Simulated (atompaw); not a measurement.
Scattering properties, PAW (atompaw) potential for Os (Z = 76)

- Element: osmium
- Generator: atompaw 4.2.0.5
- Type: PAW
- Functional: PBE
- Relativity: scalar-relativistic
- Frozen core: [Kr] 4d10
- Valence charge: 30
- Reference configuration: 4f14 5s2 5p6 5d5 6s0 6p0 (charge +3)
- Partial waves: 5s (bound): rc 1.25 bohr; 6s (bound, empty): rc 2.50 bohr; 5p (bound): rc 1.30 bohr; 6p (bound, empty): rc 2.15 bohr; 5d (bound): rc 2.50 bohr; 5d channel at -2.2 Ry: rc 2.50 bohr; 4f (bound): rc 0.65 bohr; 4f channel at -3.05 Ry: rc 0.65 bohr
- Local potential: bessel scheme, radius 2.00 bohr
- Core correction: smooth core density matched at 1.88 bohr
- Augmentation charge: besselshape compensation charge, radius 2.50 bohr; PAW radius 2.50 bohr; waves and projectors: custom rrkj vanderbiltortho

The phase is arctan(r·u′/u) with u = r·R(r), unwrapped; energies in Ry, scanned from -11 to 5 Ry. A pole is an energy at which the radial function vanishes at the test radius. The pseudo phase is shifted by a multiple of π to meet the all-electron one at the reference energy, and phase errors are pseudo minus all-electron; the curves can meet again beyond the range given. Levels narrower than the energy grid can be missing from the lists of poles.

Question: For each channel, where are the poles, and over which energies does the pseudopotential scatter like the atom?

Answer:

```tsv
channel	radius (bohr)	reference energy (Ry)	poles, all-electron	poles, pseudo	unbroken range about the reference energy with phases within 0.05 rad	phase error 1 Ry above the reference energy (rad)
s	2.50	-2.24	-8.96, 0.13	-8.96, -0.15	below 0.7	-0.011
p	2.50	-1.62	-5.90, 2.00	-5.90, 1.83	below 3.8	-0.004
d	2.50	-2.57	-2.11	-2.11	below 1.1	+0.000
f	2.50	-6.09	-6.10, 1.83	-6.10, 1.99	below 3.3	+0.000
```

Phases in the d channel:

| E (Ry) | all-electron | pseudo |
| --- | --- | --- |
| -11.00 | 1.437 | 1.437 |
| -10.52 | 1.433 | 1.433 |
| -10.04 | 1.429 | 1.429 |
| -9.56 | 1.425 | 1.425 |
| -9.08 | 1.419 | 1.419 |
| -8.60 | 1.414 | 1.414 |
| -8.12 | 1.407 | 1.407 |
| -7.64 | 1.400 | 1.400 |
| -7.16 | 1.392 | 1.392 |
| -6.68 | 1.382 | 1.382 |
| -6.20 | 1.370 | 1.370 |
| -5.72 | 1.356 | 1.356 |
| -5.24 | 1.337 | 1.337 |
| -4.76 | 1.312 | 1.312 |
| -4.28 | 1.274 | 1.274 |
| -3.80 | 1.206 | 1.206 |
| -3.32 | 1.037 | 1.037 |
| -2.84 | -0.049 | -0.049 |
| -2.36 | -1.432 | -1.432 |
| -1.88 | -1.642 | -1.642 |
| -1.40 | -1.738 | -1.738 |
| -0.92 | -1.817 | -1.817 |
| -0.44 | -1.910 | -1.909 |
| 0.04 | -2.051 | -2.049 |
| 0.52 | -2.334 | -2.322 |
| 1.00 | -3.008 | -2.965 |
| 1.48 | -3.862 | -3.817 |
| 1.96 | -4.263 | -4.236 |
| 2.44 | -4.439 | -4.420 |
| 2.92 | -4.535 | -4.519 |
| 3.40 | -4.595 | -4.582 |
| 3.88 | -4.639 | -4.625 |
| 4.36 | -4.672 | -4.658 |
| 4.84 | -4.700 | -4.685 |

Timing: the atompaw run behind this needed 22 s of wall time on one thread (processor not recorded).
